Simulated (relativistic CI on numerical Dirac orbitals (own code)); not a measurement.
**Slater and spin-orbit integrals, No III**

These numbers are calculated, not measured: Dirac-Coulomb-Breit CI, orbitals from a KLI potential per configuration, model QED (radiative potential, 1s self-energy scaled to tabulated hydrogen-like ionisation energies), valence Slater integrals scaled by 0.85, P86 correlation energy added to each configuration (own radial code, finite nucleus).

Slater integrals F^k, G^k are unscaled and averaged over j, outside the closed core [Xe] 4f14 5d10 6s2; ζ comes from projecting the Hamiltonian with its Breit term on Σ l·s of the shell.

- 5f13 6p6 7s: ζ(5f) = 5241.9, G^3(5f,7s) = 4240.8 cm⁻¹; <r>(5f) = 1.016, <r^2>(5f) = 1.252, <r>(7s) = 3.102, <r^2>(7s) = 10.74 (bohr units).
- 5f13 6p6 6d: ζ(5f) = 5254.5, F^2(5f,6d) = 29104, F^4(5f,6d) = 14598, G^1(5f,6d) = 14455, G^3(5f,6d) = 11029, G^5(5f,6d) = 8352.7, ζ(6d) = 1634.7 cm⁻¹; <r>(5f) = 1.019, <r^2>(5f) = 1.262, <r>(6d) = 2.48, <r^2>(6d) = 7.136 (bohr units).
- 5f13 6p6 7p: ζ(5f) = 5232.8, F^2(5f,7p) = 9838.6, G^2(5f,7p) = 2519.8, G^4(5f,7p) = 2247.4, ζ(7p) = 8972.2 cm⁻¹; <r>(5f) = 1.013, <r^2>(5f) = 1.242, <r>(7p) = 4.068, <r^2>(7p) = 18.47 (bohr units).

In this model ζ of a weakly bound d, f or g electron outside closed shells comes out too small, for d by up to a factor of two or three and at times with the wrong sign; that of an outer p electron is too small as well.

For a near-neutral ion this model can misplace configurations by up to about 10,000 cm⁻¹ (more where the count of f electrons changes) and terms by 10 to 25 % of their spread. Rates follow the energies as ν³ (E1, M1) or ν⁵ (E2), so they and the lifetimes can be off by large factors. The fine structure of a lone outer electron comes out too small, for d and f at times inverted, and misplaced configurations move strength between like terms.

Averages of the first 10 configurations, taken without configuration mixing, which lowers the lowest level and can move excited configurations by several eV; other configurations of the list can lie among them:

```tsv
Configuration	Parity	States	Average energy above the lowest level (eV)
5f14 6p6	even	1	0.1
5f13 6p6 7s	odd	28	5.4
5f13 6p6 6d	odd	140	7.4
5f13 6p6 7p	even	84	11.3
5f13 6p6 8s	odd	28	16.0
5f14 6p5 6d	odd	60	30.8
5f13 6p6 6f	even	196	18.3
5f13 6p6 7d	odd	140	17.1
5f13 6p6 8p	even	84	18.2
5f13 6p6 8d	odd	140	20.6
```

Cost: the calculation behind this took 2.5 s on one thread of Intel Xeon Platinum 8375C (Ice Lake). The host was shared, so the time is rough.
